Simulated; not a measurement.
`C=C(O)B[SiH3]` + H–F → `C=C(F)B[SiH3]` + H₂O  (substitution at a C–O bond)

Program: an electronic-structure code. Geometries: PBE0-D4/def2-TZVP. ΔE: electronic, gas phase. CCSD(T)/CBS adds triple-zeta CCSD(T) − MP2 to the extrapolated MP2 energy (def2 sets, frozen cores). This one scheme is used for every species. One conformer a species, not always the lowest.

```json
{"level": "CCSD(T)/def2-TZVPP", "ΔE (kJ/mol)": "14.1"}
{"level": "MP2/CBS(def2)", "ΔE (kJ/mol)": "19.2"}
```

What does CCSD(T)/CBS give? (An estimate is asked.)

Computed: +14.3 kJ/mol. The listed levels differ from it by -0.2, 4.9 kJ/mol.

Largest T1 diagnostic among the species: 0.014.

The D4 term adds +4.2 kJ/mol with B3LYP and +2.2 kJ/mol with PBE0; it sums over pairs of atoms, weighted by their polarisabilities, and B3LYP, whose exchange is more repulsive, gets the larger term. In def2-TZVPP, CCSD(T) changes the Hartree–Fock value by +17.8 kJ/mol (the triples alone add +3.5 kJ/mol) and MP2 changes it by +22.8 kJ/mol.

B3LYP here is the variant with VWN-RPA as its local correlation; programs differ in this.

CCSD(T)/CBS has its own doubt, a few kJ/mol and more with outer-core shells, so smaller differences from it don't rank the levels.

Wall times of runs on species here (2 to 12 atoms): PBE0-D4/def2-TZVPP single point (4 runs), 0.15 to 2.8 s each; CCSD(T)/def2-TZVPP single point (4 runs), 0.25 s to 2.4 min each. They ran on 2 to 4 threads of AMD EPYC 9R45 or Arm Neoverse V1 (where recorded). Some hosts were shared, and the program was a development build.
